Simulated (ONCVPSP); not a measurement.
**Configuration tests for Es (ONCV)**

* Element: einsteinium
* Generator: ONCVPSP 4.0.1
* Type: optimised norm-conserving Vanderbilt (ONCV)
* Functional: revPBE
* Relativity: scalar-relativistic
* Frozen core: [Xe] 4f14 5d10
* Valence charge: 21
* Reference configuration: 5f11 6s2 6p6 7s1.5 (charge +0.5)
* Partial waves: 6s+7s: rc 2.40 bohr, ncon 4, nbas 7, qcut 4.7 1/bohr, 2 projectors; 6p: rc 2.55 bohr, ncon 4, nbas 7, qcut 5.7 1/bohr, 2 projectors, debl 1.4 Ha; d scattering state at 0.43 Ha: rc 2.00 bohr, ncon 4, nbas 8, qcut 5.3 1/bohr, 2 projectors, debl 3 Ha; 5f: rc 1.15 bohr, ncon 4, nbas 8, qcut 15.4 1/bohr, 1 projector
* Local potential: polynomial inside 0.75 bohr (lpopt 3, dvloc0 1 Ha)
* Core correction: none

In the d channel the program set the typed energies aside and used 0.050, 3.050 Ha.

Energies are relative to the spin-unpolarised reference configuration 5f11 6s2 6p6 7s1.5; without spin polarisation the order of configurations can differ from experiment.

Problem. Give the all-electron excitation energy and the error of the potential for: 5f11 6s2 6p6 7s2; 5f11 6s2 6p6 7s1; 5f11 6s2 6p6 7s0; 5f11 6s2 6p6 6d0.5 7s1.5.

Solution.

```json
{"valence configuration": "5f11 6s2 6p6 7s2", "charge": "0", "ΔE all-electron (eV)": "-2.605", "error AE − PS (meV)": "+2.1"}
{"valence configuration": "5f11 6s2 6p6 7s1", "charge": "+1", "ΔE all-electron (eV)": "3.950", "error AE − PS (meV)": "-2.9"}
{"valence configuration": "5f11 6s2 6p6 7s0", "charge": "+2", "ΔE all-electron (eV)": "16.288", "error AE − PS (meV)": "-9.8"}
{"valence configuration": "5f11 6s2 6p6 6d0.5 7s1.5", "charge": "0", "ΔE all-electron (eV)": "-0.930", "error AE − PS (meV)": "-1.0"}
```

Levels in the configuration 5f11 6s2 6p6 7s0:

```tsv
level	all-electron (eV)	pseudo (eV)
5f	-18.954	-18.966
6s	-72.701	-72.674
6p	-38.985	-38.965
```

Note: ghosts flagged at negative energy: s at -445.1 eV, p at -266.9 eV, d at -37.8 eV (a further GHOST(-) flag falls on a real empty level of the atom); GHOST(+) flagged for s at 69.3 eV. A true bound ghost makes a file unfit for plane-wave use.

The ONCVPSP run behind this took 6.1 s (wall time) on one thread (processor not recorded).
